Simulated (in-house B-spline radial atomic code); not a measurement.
Successive ionisation energies of protactinium; each step leads to the configuration of the next row (after the last: [Kr] 4d10 4f1). Dirac energy differences include first-order Breit, QED and recoil terms. NIST's values go from ground level to ground level; the uncertainty of those that are theory runs from under 0.1 % in few-electron ions to several per cent in heavy many-electron ones. Computed with a radial B-spline atomic code at the basis-set limit: Dirac-Hartree-Fock, average of the configuration, finite nuclei.

| ion | configuration | ionisation energy (eV) | tabulated value (eV) | tabulated kind | computed minus tabulated (eV) | highest orbital | largest mean radius (bohr) |
| --- | --- | --- | --- | --- | --- | --- | --- |
| Pa38+ | [Kr] 4d10 4f7 | 1683.5 | 1670 | tabulated theory | 13.5 | 4f7/2 | 0.34281 |
| Pa39+ | [Kr] 4d10 4f6 | ? | ? | tabulated theory | ? | ? | ? |
| Pa40+ | [Kr] 4d10 4f5 | ? | ? | tabulated theory | ? | ? | ? |
| Pa41+ | [Kr] 4d10 4f4 | 1895.8 | 1910 | tabulated theory | -14.2 | 4f7/2 | 0.33692 |
| Pa42+ | [Kr] 4d10 4f3 | 1968.6 | 1980 | tabulated theory | -11.4 | 4f7/2 | 0.33521 |
| Pa43+ | [Kr] 4d10 4f2 | 2042.4 | 2060 | tabulated theory | -17.6 | 4f7/2 | 0.3335 |

(1) Fill in the row of Pa39+.

(2) Fill in the row of Pa40+.

Where a p, d or f electron is removed, the computed value is a mean over both j, so it misses the tabulated one by a part of the spin-orbit splitting; averaging over terms and missing correlation add to the gap, relatively most at low charge.

Answers

(1) ionisation energy (eV): 1753.2; tabulated value (eV): 1760; computed minus tabulated (eV): -6.8; highest orbital: 4f7/2; largest mean radius (bohr): 0.34055.

(2) ionisation energy (eV): 1824.0; tabulated value (eV): 1830; computed minus tabulated (eV): -6.0; highest orbital: 4f7/2; largest mean radius (bohr): 0.33864.

Time and hardware: 7 timed runs behind this took 0.69 to 1 s of wall time each (median 0.92 s), on one thread (processor not recorded).
